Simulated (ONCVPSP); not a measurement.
Plane-wave convergence, ONCV potential for californium (Cf)

californium, optimised norm-conserving Vanderbilt (ONCV), made with ONCVPSP 4.0.1 (PBE, fully relativistic). Core [Xe] 4f14, reference 5d10 5f10 6s2 6p6 7s2. Waves: 6s+7s: rc 1.90 bohr, ncon 4, nbas 8, qcut 6.3 1/bohr, 2 projectors; 6p: rc 2.45 bohr, ncon 4, nbas 8, qcut 4.4 1/bohr, 1 projector; 5d: rc 0.90 bohr, ncon 5, nbas 8, qcut 12 1/bohr, 2 projectors, debl 1.2 Ha; 5f: rc 1.10 bohr, ncon 3, nbas 6, qcut 11.6 1/bohr, 2 projectors, debl 0.8 Ha. Local part: polynomial inside 0.85 bohr (lpopt 5, dvloc0 2 Ha). Core correction: none.

Open shells are filled in proportion to 2j + 1.

In the d channel the program set the typed energies aside and used -4.439, 0.250 Ha (j = l + 1/2; the other j can differ).

Task: For each optimised wave give the share of its norm inside rc, the residual kinetic energy above qcut (Ha) and the cutoffs (Ha) for errors of 10, 1, 0.1 and 0.01 mHa per electron.

Result:

| wave | norm inside rc | residual KE | 10 mHa | 1 mHa | 0.1 mHa | 0.01 mHa |
| --- | --- | --- | --- | --- | --- | --- |
| 6s | 0.915 | 9.3e-06 | 11.9 | 15.2 | 17.5 | 20.6 |
| 7s | 0.042 | 4.5e-06 | 9.1 | 13.3 | 16.5 | 19.3 |
| 6p j=3/2 | 0.878 | 2.5e-05 | 4.1 | 5.3 | 6.9 | 22.0 |
| 6p j=1/2 | 0.960 | 3.1e-05 | 6.1 | 7.7 | 9.1 | 13.6 |
| 5d j=5/2 | 0.697 | 4.1e-03 | 44.6 | 192.4 | 265.9 | 299.2 |
| d projector 2 j=5/2 | 0.043 | 4.3e-04 | 36.5 | 47.7 | 205.7 | 355.3 |
| 5d j=3/2 | 0.736 | 4.1e-03 | 46.7 | 206.1 | 270.6 | 303.1 |
| d projector 2 j=3/2 | 0.043 | 4.0e-04 | 39.4 | 49.8 | 139.5 | 344.8 |
| 5f j=7/2 | 0.505 | 4.3e-04 | 54.0 | 63.7 | 125.1 | not reached |
| f projector 2 j=7/2 | 0.045 | 5.6e-05 | 43.0 | 55.6 | 65.1 | 97.5 |
| 5f j=5/2 | 0.535 | 5.2e-04 | 54.9 | 64.5 | 129.5 | not reached |
| f projector 2 j=5/2 | 0.041 | 6.2e-05 | 43.3 | 55.9 | 65.5 | 99.5 |

The occupied waves need 206 Ha and 271 Ha for 1 and 0.1 mHa. Note: ghosts flagged at negative energy: s at -640.0 eV, p3/2 at -307.8 eV, p1/2 at -255.0 eV; GHOST(+) flagged for s at 168.4 eV. A true bound ghost makes a file unfit for plane-wave use. 2 of 4 tests not solved or not reliable.

Time and hardware: the ONCVPSP run behind this took 6.8 s (wall time) on one thread (processor not recorded).
